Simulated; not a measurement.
Harmonic frequencies (cm⁻¹) at PBE0-D4/def2-TZVP from the program: 79, 111, 151, 212, 276, 346, 390, 468, 487, 559, 595, 822, 860, 932, 937, 941, 953, 992, 1231, 1310, 1457, 1580, 1736, 2181, 2193, 2197, 3159, 3170, 3245, 3274.

Which molecule is it?
A. `F[SiH]1BCO1`
B. `[SiH3][SnH]1[CH2][CH2]1`
C. `N=CB(O)Cl`
D. `[CH3][InH][PH2]`

B.

Wall times of runs on species here: PBE0-D4/def2-TZVP vibrational analysis (4 runs), 81 s to 2.7 min each. They ran on 2 to 4 threads of various AMD EPYC, Arm Neoverse and Intel Xeon processors (where recorded). Some shared hosts; development build.
